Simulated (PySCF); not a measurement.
**Spectroscopy problems**

PySCF 2.14 calculation with PBE0/pcSseg-1 with gauge-including orbitals and GFN2-xTB geometry; rapidly exchanging positions averaged, no solvent, single conformer, relativity neglected.

Scale: 1H (σref 31.72) and 13C (σref 186.93) against TMS (reference shieldings calculated alike). Splittings of carbon signals by F and P are missing where no couplings were computed. Where no couplings were computed, multiplicities follow the n + 1 count of equivalent neighbours, and m marks all less simple cases (inequivalent or close neighbours, rings, F or P nearby). Shifts are as computed. Against solution values, carbons near 30 ppm lie about +3 ppm off and those near 130 ppm about +5 ppm. Of 1211 compounds with measured shifts, 218 miss one by over three times the rms of a fit or turn the order of signals round; such compounds aren't used in these exercises. OH and NH positions are gas-phase values without hydrogen bonding to other molecules.

**Question.** C₆H₉N. 1H NMR (600 MHz, computed): δ 7.04 (br s, 1H), 5.89 (s, 2H), 2.30 (s, 6H). 13C{1H} NMR (computed): δ 128.2, 111.5, 15.2. Give a structure.

**Answer.** 2,5-Dimethylpyrrole (c1cc(C)[nH]c1C). The formula gives 3 degrees of unsaturation (1 ring in the answer). 3 carbon signals for 6 carbons: some carbons are equivalent by symmetry or fast rotation. Carbon types of the structure: 2 × C, 2 × CH, 2 × CH3, leaving 1 H on heteroatoms. δC 128.2: substituted aromatic carbon next to a ring nitrogen. δC 111.5: aromatic CH. δC 15.2: methyl carbon on an aromatic ring; saturated and bonded to C and H only. δH 2.30: hydrogen on a methyl carbon on an aromatic ring; benzylic-type position, deshielded by the ring.

This is the structure that produced the data.

**Question.** C₇H₁₀F₂. 1H NMR (400 MHz, computed): δ 5.36 (m, 1H), 4.86 (m, 1H), 2.48 (m, 1H), 2.09 (m, 1H), 2.05 (m, 1H), 1.43 (m, 1H), 1.20 (m, 1H), 0.82 (m, 1H), 0.72 (m, 1H), 0.51 (m, 1H). 13C{1H} NMR (computed): δ 106.0 (CH), 103.8 (CH), 38.0 (CH2), 35.3 (CH2), 27.6 (C), 14.7 (CH2), 14.5 (CH2). Give a structure.

**Answer.** SMILES F[C@@H]1CCC2(CC2)[C@H]1F. The formula gives 2 degrees of unsaturation (2 rings in the answer). 7 carbon signals for 7 carbons: no two carbons are equivalent. Carbon types of the structure: 1 × C, 2 × CH, 4 × CH2, which accounts for all hydrogens. δC 106.0, 103.8: sp3 CH bonded to F; the inductive effect lowers its shielding. δC 38.0, 35.3: sp3 CH2 in a ring; saturated and bonded to C and H only. δC 27.6, 14.7, 14.5: three-membered-ring carbon; carbons of three-membered rings are unusually shielded. δH 1.20, 0.82, 0.72, 0.51: hydrogen on a three-membered-ring carbon; cyclopropane-type protons are shielded by the ring.

The data come from this structure; uniqueness wasn't tested.

Run times: of two timed runs behind this (PBE0/pcSseg-1 NMR shielding; inputs of 16 to 19 atoms), the shorter took 18 s of wall time and the longer 74 s, on one thread of Arm Neoverse N1 (where recorded). Some hosts were shared with other jobs, which can slow a run.
